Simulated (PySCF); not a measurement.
Al2(mu-OH)2(H)4 (Al2H6O2), SMILES [OH][AlH2].[OH][AlH2] (of the two monomers; the molecule is their bridged dimer), neutral, multiplicity 1. Atoms are numbered in the order given.

```xyz
10

Al     0.0000     0.0000     1.4392
Al     0.0000     0.0000    -1.4392
O      0.0000    -1.1900     0.0000
H      0.0000    -2.1491     0.0000
H      1.3870     0.0000     2.2158
H     -1.3870     0.0000     2.2158
O      0.0000     1.1900     0.0000
H      0.0000     2.1491     0.0000
H      1.3870     0.0000    -2.2158
H     -1.3870     0.0000    -2.2158
```
Charge 0, spin multiplicity 1.

Geometry: PBE0-D3(BJ)/def2-SVP. The geometry has at least one imaginary mode, so it is a saddle point at that level. The isomer is the one that the SMILES or the coordinates give; other isomers of the formula were not compared.

Calculation: PySCF 2.14.0 with IEF-PCM-PBE0/def2-SVP.

The values are the electrostatic part of the solvation free energy, E(continuum) − E(gas) at the gas-phase geometry, in a cavity of scaled van der Waals radii (PySCF's table); cavitation and dispersion terms are not included. A continuum can't describe solvent molecules that bind to the metal. In vacuum the orbital gap is 7.36 eV. The dipole moment in vacuum is 0.00 D.

```tsv
solvent	ε	ΔG(elec) (kcal/mol)	dipole (D)	gap (eV)
water	78.36	-11.6	0.00	7.90
acetonitrile	35.69	-11.3	0.00	7.88
cyclohexanone	15.62	-10.6	0.00	7.85
```
